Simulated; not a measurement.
A geometry optimisation was started from the structure below. H6O3Si2, drawn as O[SiH2][SiH](O)O.

```xyz
11

O      2.1362    -0.9255     0.6380
O     -1.6000    -1.2020     0.6962
O     -1.8053     1.2812    -0.5976
Si    -0.8494     0.3238     0.4594
Si     1.1846     0.0330    -0.4207
H      2.2398    -0.3712     1.4520
H     -1.6338    -1.6095    -0.2058
H     -1.8363     0.7681    -1.4442
H     -0.7203     1.0085     1.7540
H      1.8267     1.3417    -0.6140
H      1.0579    -0.6482    -1.7174
```
Charge 0, spin multiplicity 1.

Method: PBE0/def2-TZVP, restricted.

After 52 energy evaluations the energy has fallen by 14.0 kcal/mol and the intended bonds are there. The end point (C1): minimum.

Final geometry:
```xyz
11

O      1.4366    -1.2876     0.2647
O     -1.4322    -0.8234     1.0932
O     -2.0241     0.8413    -0.9995
Si    -1.0665     0.5769     0.3096
Si     1.2143     0.2907    -0.2295
H      2.3087    -1.6760     0.1823
H     -0.7275    -1.4787     1.0878
H     -2.0155     0.1895    -1.7021
H     -1.3646     1.7334     1.1834
H      2.1456     1.2054     0.4937
H      1.5253     0.4283    -1.6837
```

Another start of this set ends 34.5 kcal/mol lower at this level (O[SiH](O)O[SiH3]; C1). Bonds are judged by distance (1.2 times the sum of covalent radii, 1.32 for bridging hydrogen, 1.5 where pieces are held stiffly; atoms across a flat four-ring of two O, N, S or halogen bridges, and doubly bridged s-block atoms, are not joined).
